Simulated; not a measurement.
Reactions of C₂H₉NSi, SMILES `CC[SiH2]N`.

Calculated with an electronic-structure code (gas phase, PBE0-D4/def2-TZVP geometries, no zero-point term in ΔE). CBS: MP2 limit from def2 TZ/QZ plus the TZ coupled-cluster correction, frozen cores. This one scheme is used for every species, atoms too. Functionals use def2-TZVPP. No spin–orbit coupling; open shells (•) take unrestricted orbitals. Spin–orbit coupling would lower the free atoms: a little for C, Cl, Si. def2 core potentials past Kr. Bonds to Br, I are less sure, by a few kJ/mol each and by 10 to 20 or more in all where they break to atoms, as the def2 sets lack core-valence functions. Scalar relativity is left out up to krypton. Each species was taken in one conformer, which may not be the lowest.

| reaction | CCSD(T)/CBS(def2) (kJ/mol) |
| --- | --- |
| `CC[SiH2]N` + PH₃ → `CC[SiH2]P` + NH₃ | 23 |
| `CC[SiH2]N` + Cl• → `CC[SiH]N`• + HCl | -45 |
| `CC[SiH2]N` + HBr → `CC[SiH2]Br` + NH₃ | -57 |
| `CC[SiH2]N` + `C=CCC` → `C=C(CC)CC` + `N[SiH3]` | 23 |
| `CC[SiH2]N` + `N[SiH](O)S` → `N[SiH2][SiH](O)S` + `CCN` | 143 |
| `CC[SiH2]N` + `N[SiH](F)P` → `CC[SiH2]P` + `N[SiH](N)F` | ? |
| `CC[SiH2]N` + H₂ → `CC[SiH3]` + NH₃ | 26 |
| `CC[SiH2]N` → 2 C• + 9 H• + N• + Si• | ? |
| `CC[SiH2]N` → H• + `CC[SiH]N`• | 406 |
| `CC[SiH2]N` + `C=CCI` → `CC[SiH3]` + `C=C(N)CI` | ? |

(1) Fill in the missing values. (Best estimate.)

Largest T1 diagnostic: 0.013, for PH₃.

Answers

(1) Computed: `CC[SiH2]N` + `N[SiH](F)P` → `CC[SiH2]P` + `N[SiH](N)F`: -28.7 kJ/mol; `CC[SiH2]N` → 2 C• + 9 H• + N• + Si•: +4669.5 kJ/mol; `CC[SiH2]N` + `C=CCI` → `CC[SiH3]` + `C=C(N)CI`: +82.3 kJ/mol.

Wall-clock times of runs on species here (2 to 18 atoms): PBE0-D4/def2-TZVPP single point (20 runs), 0.05 to 7 s each on 2 to 4 threads, plus one NVIDIA H100 GPU for one of the runs; PBE0-D4/def2-TZVP vibrational analysis (16 runs), 0.15 s to 3.6 min each on 2 to 4 threads. They ran on various AMD EPYC, Arm Neoverse and Intel Xeon processors (where recorded). Some hosts and some GPUs were shared, and the program was a development build.
